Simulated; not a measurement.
The same path of Cl2GeH2 (5 atoms, charge 0, multiplicity 1) was run 3 times with different band settings. Lost on the way: Ge1–Cl2, Ge1–H3. Made: Cl2–H3.

The calculation used RKS PBE-D4/def2-SVP.

Relaxed end points:

```xyz
5
Properties=species:S:1:pos:R:3
Ge 0.318 0.018 0.074
Cl 0.675 -0.033 2.213
H 1.684 -0.044 -0.643
H -0.547 1.259 -0.238
Cl -0.815 -1.747 -0.475
```

```xyz
5
Properties=species:S:1:pos:R:3
Ge -0.227 0.342 -0.872
Cl 1.444 0.184 1.408
H 2.419 -0.441 0.813
H -1.199 1.058 0.211
Cl -1.121 -1.690 -0.630
```

Common settings: movable images 9; climbing image yes; spring 5.0 eV/Å²; start path through a guess of the saddle point; iteration limit 60; end points relaxed.

| run | optimiser | force threshold | largest step |
| --- | --- | --- | --- |
| 1 | quadratic models (default) | 0.03 eV/Å | default |
| 2 | quadratic models (default) | 0.5 eV/Å | default |
| 3 | lbfgs | 0.03 eV/Å | 0.5 Å |

Q: What does each run give, and how far can it be trusted?

A: Run 1: converged after 10 iterations, highest image 1.920 eV above the first end. A vibrational analysis at the climbing image gives one clearly imaginary mode, 769i cm⁻¹: a first-order saddle point.
Run 2: converged after 7 iterations, highest image 1.924 eV above the first end. The threshold of 0.5 eV/Å is loose, so the images may lie well off the minimum-energy path. The order of the stationary point at the top wasn't checked.
Run 3: converged after 35 iterations, highest image 1.920 eV above the first end. Another band between the same ends (9 images) ends at a top of the same energy, where a vibrational analysis finds 1 clearly imaginary mode.
The orbitals stay closed-shell, which can raise the energy where a bond breaks towards radicals; this wasn't checked here.

Wall-clock times: PBE-D4/def2-SVP relaxation (2 runs, 5 atoms), 15 to 46 s each; PBE-D4/def2-SVP vibrational analysis, 59 s; PBE-D4/def2-SVP path search (3 runs, 5 atoms), 3.5 to 14 min each. They ran on one thread of Arm Neoverse N1. Launch command: `dft run input.yaml --threads 1 --pin off --max-ram 2048MiB --backend cpu --events-out ev --progress --plain --runs-dir out`. The times give a sense of scale, and aren't a controlled comparison. The hosts were shared, so the times are rough. The program was a development build.
